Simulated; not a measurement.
The numbers below are computed, except where a source is named.
Question: All-electron atom: the radon ion Rn6+ in [Xe] 4f14 5d(3/2: 4, 5/2: 5) 6s2 6p(1/2: 1, 3/2: 0) (not the ground configuration). Level of theory: Dirac Kohn-Sham, relativistic LDA (MacDonald-Vosko exchange, VWN5 correlation), spin-unpolarised, spherical densities, finite nucleus; Fermi nuclear charge, rms radius 5.6915 fm (a radial shooting solver on a logarithmic mesh with Libxc functionals). Some entries of the table are withheld. Estimate them.

orbital  occ.  eigenvalue (hartree)  <1/r> (bohr^-1)
1s1/2       2             -3590.231            108.6
2s1/2       2             -656.2890            27.10
2p1/2       2                   (1)            27.06
2p3/2       4                   (2)            21.02
3s1/2       2             -163.2180            9.926
3p1/2       2             -152.1848              (3)
3p3/2       4             -129.6308              (4)
3d3/2       4             -111.5174            8.161
3d5/2       6             -106.7643            7.818
4s1/2       2             -41.06256            4.241
4p1/2       2             -36.17234            4.135
4p3/2       4             -30.48754            3.582
4d3/2       4             -22.51014              (5)
4d5/2       6             -21.44422              (6)
4f5/2       6             -10.97866            2.977
4f7/2       8             -10.71953            2.932
5s1/2       2             -10.16303            1.829
5p1/2       2                   (7)            1.717
5p3/2       4                   (8)            1.517
5d3/2       4              -4.53466            1.285
5d5/2       5              -4.36085            1.242
6s1/2       2              -3.23491           0.7943
6p1/2       1              -2.70259           0.7199
6p3/2       0              -2.46007           0.6562

Answer: 
(1) 2p1/2 eigenvalue (hartree): -632.2787
(2) 2p3/2 eigenvalue (hartree): -532.6837
(3) 3p1/2 <1/r> (bohr^-1): 9.842
(4) 3p3/2 <1/r> (bohr^-1): 8.252
(5) 4d3/2 <1/r> (bohr^-1): 3.398
(6) 4d5/2 <1/r> (bohr^-1): 3.277
(7) 5p1/2 eigenvalue (hartree): -8.36957
(8) 5p3/2 eigenvalue (hartree): -7.14997

The run behind this took 0.14 s of wall time on one thread (processor not recorded).
